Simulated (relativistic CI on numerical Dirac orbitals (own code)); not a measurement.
## Line list: Forbidden lines, Fr14+

Computed by Dirac-Coulomb-Breit CI, orbitals from a KLI potential per configuration, model QED (radiative potential, 1s self-energy scaled to tabulated hydrogen-like ionisation energies), unscaled Slater integrals (own radial code, finite nucleus).

Configuration list (outside the closed core [Kr] 4d10 4f14): 5s²5p⁶5d⁵, 5s²5p⁶5d⁴5f, 5s²5p⁵5d⁶, 5s²5p⁶5d⁴6s, 5s²5p⁶5d⁴6p, 5s5p⁶5d⁶, 5s²5p⁶5d³5f6s, 5s²5p⁶5d³6s6p, 5s²5p⁶5d⁴7s, 5s²5p⁶5d³6s², 5s²5p⁶5d²5f6s², 5s²5p⁶5d²6s²6p, 5s²5p⁶5d²6s²7s, 5p⁶5d⁷, 5p⁵5d⁸. Double excitations out of closed p, d and f shells are left out; levels of such configurations are missing from the list, as are those of other unlisted configurations, and high levels can miss mixing partners.

```
λ vac (nm)                 Lower                  Upper  Type   A (s⁻¹)  E lower (cm⁻¹)  E upper (cm⁻¹)
    95.168   5s²5p⁶5d⁵ ⁶S5/2 [1]   5s²5p⁶5d⁵ ⁴P3/2 [16]    M1  3.21e+02             0.0        105077.3
    118.44   5s²5p⁶5d⁵ ⁶S5/2 [1]   5s²5p⁶5d⁵ ²D5/2 [10]    M1  4.11e+02             0.0         84434.1
    138.10   5s²5p⁶5d⁵ ⁶S5/2 [2]   5s²5p⁶5d⁵ ⁴P3/2 [16]    M1  1.54e+03         32665.7        105077.3
    141.57   5s²5p⁶5d⁵ ⁴G7/2 [3]   5s²5p⁶5d⁵ ⁴F5/2 [21]    M1  1.32e+03         52587.3        123225.7
    144.12   5s²5p⁶5d⁵ ⁴D3/2 [4]   5s²5p⁶5d⁵ ⁴F5/2 [21]    M1  4.78e+02         53839.0        123225.7
    151.37   5s²5p⁶5d⁵ ⁴G7/2 [3]   5s²5p⁶5d⁵ ²H9/2 [19]    M1  5.85e+02         52587.3        118649.0
    161.39  5s²5p⁶5d⁵ ⁴G11/2 [5]   5s²5p⁶5d⁵ ²H9/2 [19]    M1  6.30e+02         56685.5        118649.0
    163.63   5s²5p⁶5d⁵ ⁶S5/2 [2]   5s²5p⁶5d⁵ ⁴D7/2 [12]    M1  3.14e+02         32665.7         93778.7
    167.21   5s²5p⁶5d⁵ ⁴G9/2 [6]   5s²5p⁶5d⁵ ²G7/2 [20]    M1  4.28e+02         61945.0        121750.6
    176.35   5s²5p⁶5d⁵ ⁴G9/2 [6]   5s²5p⁶5d⁵ ²H9/2 [19]    M1  1.80e+03         61945.0        118649.0
    178.20   5s²5p⁶5d⁵ ⁴G7/2 [3]   5s²5p⁶5d⁵ ²F5/2 [18]    M1  5.74e+02         52587.3        108703.8
    182.27   5s²5p⁶5d⁵ ⁴D3/2 [4]   5s²5p⁶5d⁵ ²F5/2 [18]    M1  3.06e+02         53839.0        108703.8
    185.74   5s²5p⁶5d⁵ ⁶S5/2 [1]    5s²5p⁶5d⁵ ⁴D3/2 [4]    M1  2.36e+03             0.0         53839.0
    190.16   5s²5p⁶5d⁵ ⁶S5/2 [1]    5s²5p⁶5d⁵ ⁴G7/2 [3]    M1  6.41e+02             0.0         52587.3
    193.17   5s²5p⁶5d⁵ ⁶S5/2 [2]   5s²5p⁶5d⁵ ²D5/2 [10]    M1  2.90e+03         32665.7         84434.1
    195.17   5s²5p⁶5d⁵ ⁴D3/2 [4]   5s²5p⁶5d⁵ ⁴P3/2 [16]    M1  1.97e+03         53839.0        105077.3
    201.40  5s²5p⁶5d⁵ ⁴G11/2 [5]  5s²5p⁶5d⁵ ²I13/2 [17]    M1  2.71e+02         56685.5        106337.3
    206.71   5s²5p⁶5d⁵ ²F7/2 [9]   5s²5p⁶5d⁵ ⁴F5/2 [21]    M1  6.98e+02         74848.1        123225.7
    210.29   5s²5p⁶5d⁵ ⁴G7/2 [3]   5s²5p⁶5d⁵ ⁴G9/2 [14]    M1  6.55e+02         52587.3        100139.7
    210.36   5s²5p⁶5d⁵ ⁴D3/2 [4]   5s²5p⁶5d⁵ ⁴D1/2 [15]    M1  1.27e+03         53839.0        101376.3
    222.88   5s²5p⁶5d⁵ ⁴D5/2 [7]   5s²5p⁶5d⁵ ²F5/2 [18]    M1  1.19e+03         63836.1        108703.8
    230.13  5s²5p⁶5d⁵ ⁴G11/2 [5]   5s²5p⁶5d⁵ ⁴G9/2 [14]    M1  4.30e+02         56685.5        100139.7
    242.77   5s²5p⁶5d⁵ ⁴G7/2 [3]   5s²5p⁶5d⁵ ⁴D7/2 [12]    M1  5.93e+02         52587.3         93778.7
    249.18  5s²5p⁶5d⁵ ⁴G11/2 [5]  5s²5p⁶5d⁵ ²I11/2 [13]    M1  1.08e+03         56685.5         96817.7
    286.76   5s²5p⁶5d⁵ ⁴G9/2 [6]  5s²5p⁶5d⁵ ²I11/2 [13]    M1  1.91e+02         61945.0         96817.7
    306.13   5s²5p⁶5d⁵ ⁶S5/2 [1]    5s²5p⁶5d⁵ ⁶S5/2 [2]    M1  1.25e+03             0.0         32665.7
    314.00   5s²5p⁶5d⁵ ⁴G7/2 [3]   5s²5p⁶5d⁵ ²D5/2 [10]    M1  3.32e+02         52587.3         84434.1
    314.13   5s²5p⁶5d⁵ ⁴G9/2 [6]   5s²5p⁶5d⁵ ⁴D7/2 [12]    M1  4.35e+02         61945.0         93778.7
    320.82   5s²5p⁶5d⁵ ⁶S5/2 [2]    5s²5p⁶5d⁵ ⁴D5/2 [7]    M1  6.49e+02         32665.7         63836.1
    333.97   5s²5p⁶5d⁵ ⁴D5/2 [7]   5s²5p⁶5d⁵ ⁴D7/2 [12]    M1  2.84e+02         63836.1         93778.7
```

Terms are leading LS components. Brackets give the number of a level in order of energy, since labels repeat. The list gives strong lines, with weight on those to low levels, among the lowest 200 of 1774 levels, so that lines to higher ones, which can be the strongest, are missing. Levels whose partners in the same complex of configurations lie outside the list can be far off, and so can their lines. Rates are taken at the computed energies, electric ones in the length gauge.

At this charge energies of transitions that change n are usually good to better than 1 %, and those within a shell (Δn = 0) to a few per cent. Terms inside the open d or f shell come out 10 to 20 % too wide with unscaled integrals. Levels and lines within the n = 5 or 6 shells can be off by up to 10 % or somewhat more, and those that change n by about 2 %, since core polarisation is missing.

LS names give the leading component of a level, which can be under half, so a name can repeat, a term be missing and a line seem to break the LS rules.

Run time: the calculation behind this took 2.4 s on one thread of Intel Xeon Platinum 8375C (Ice Lake). The host was shared with other jobs, which can slow a run.
